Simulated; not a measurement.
Fractional charge and spin in the 6p shell of radium: the spin-up occupation runs from 2 to 3 and the spin-down occupation from 2 to 3; the fullest corner is Ra, [Hg] 7s2 6p(up 3, down 3). All-electron calculation, scalar-relativistic Kohn-Sham, PBE, spin-polarised, spherical densities, point nucleus. Program: a radial shooting solver on a logarithmic mesh with Libxc functionals. Energy (eV) minus the two flat planes that join the four corners (they meet along the diagonal where the two added fractions sum to one electron); zero is where a piecewise linear energy would lie.

| down \ up | 2 | 2.5 | 3 |
|---|---|---|---|
| 2 | 0.000 | -1.154 | 0.000 |
| 2.5 | -1.154 | 0.183 | -1.036 |
| 3 | 0.000 | -1.036 | 0.000 |

Corners above the fullest one (they belong to Ra+ and the next ion): (up 3, down 2) 20.615 eV, (up 2, down 3) 20.615 eV, (up 2, down 2) 50.746 eV. With half an added electron in each spin the energy lies 0.183 eV from the planes, and with half an added electron in spin up alone -1.154 eV. The planes are only a guide here: the flat-plane condition holds for ground states with one frontier orbital, while this shell lies below other occupied shells, so the corners above the fullest one are inner-hole states and not the ground states of those ions.

Timing: 6 timed runs behind this needed 0.34 to 3.5 s of wall time each (median 0.36 s), on one thread (processor not recorded).
